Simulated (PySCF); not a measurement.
Al(F)2(Cl)(NH3) (AlClF2H3N), SMILES N.[Cl][Al]([F])[F] (of its parts, which are bonded in the computed structure), neutral, multiplicity 1.

Geometry optimised at B3LYP-D3(BJ)/def2-SVP.

Calculation: PBE/def2-TZVP in PySCF.

The molecule is in vacuum.

- total energy = -958.70893 hartree
- point group = Cs
- highest occupied level = -7.36 eV
- lowest empty level = -1.36 eV
- orbital gap = 6.01 eV
- dipole moment = 6.21 D
- quadrupole, principal values (traceless, Buckingham form, about the centre of nuclear charge) = -8.91, -8.65, 17.56 D·Å
- mean static polarisability = 43.4 bohr³ (6.43 Å³)
- polarisability, principal values = 39.2, 41.7, 49.3 bohr³
